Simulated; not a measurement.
Basis-set series for CH₉GaGeOSi, SMILES `O[SiH]([GeH3])[CH2][GaH2]`. The species carries charge 0 and has multiplicity 1. All single points use the PBE0-D4/def2-TZVP geometry. It is one conformer, not always the lowest.

| functional | basis | functions | energy (Eh) | HOMO (eV) | LUMO (eV) |
| --- | --- | --- | --- | --- | --- |
| PBE0-D4 | def2-SVP | 155 | -4408.68728 | -7.36 | -0.66 |
| PBE0-D4 | def2-QZVPP | 632 | -4409.54445 | -7.39 | -0.98 |
| ωB97M-V | def2-SVP | 155 | -4409.13947 | -9.44 | 1.07 |
| ωB97M-V | def2-QZVPP | 632 | -4409.99772 | -9.49 | 0.47 |

**Question.** Give the rows for def2-TZVPP. (An estimate is asked.)

**Answer.** The calculation gave: 
```tsv
functional	basis	functions	energy (Eh)	HOMO (eV)	LUMO (eV)
PBE0-D4	def2-TZVPP	326	-4409.43936	-7.39	-0.88
ωB97M-V	def2-TZVPP	326	-4409.89594	-9.49	0.74
```

Positive LUMOs are unbound and depend on the basis. Scalar relativity is left out up to krypton.

Computed with an electronic-structure code.

Wall-clock times of runs on this molecule (14 atoms): PBE0-D4/def2-TZVPP single point, 4.2 s; PBE0-D4/def2-TZVP vibrational analysis, 2.7 min. They ran on one NVIDIA H100 GPU, with 2 threads of AMD EPYC 7R13. The hosts and some GPUs were shared, and the program was a development build.
